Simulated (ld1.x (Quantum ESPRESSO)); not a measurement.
**Building the RRKJ potential for copper (Cu) (LDA (PZ), fully relativistic).**

* Element: copper
* Generator: ld1.x (Quantum ESPRESSO) 7.5
* Type: norm-conserving RRKJ (Kleinman–Bylander form)
* Functional: LDA (PZ)
* Relativity: fully relativistic
* Frozen core: [Ar]
* Valence charge: 11
* Reference configuration: 3d10 4s1 4p0
* Partial waves: 4s (bound): rc 1.65 bohr; 3d (bound): rc 1.20 bohr; 4p (bound, empty): rc 2.60 bohr
* Local potential: the p channel
* Core correction: a·sin(br)/r model core inside 1.20 bohr
* rho0: 0.01

Open shells are filled in proportion to 2j + 1 (rel_dist='average').

Question: Does this generation succeed?

Answer: No. ld1.x (Quantum ESPRESSO) 7.5 stopped with "compute_chi: n is too large": the Bessel-function wave could not be built (negative determinant in compute_phi), and the routine for χ then failed on it.

Timing: the calculation behind this lasted 0.1 s of wall time on one thread (processor not recorded).
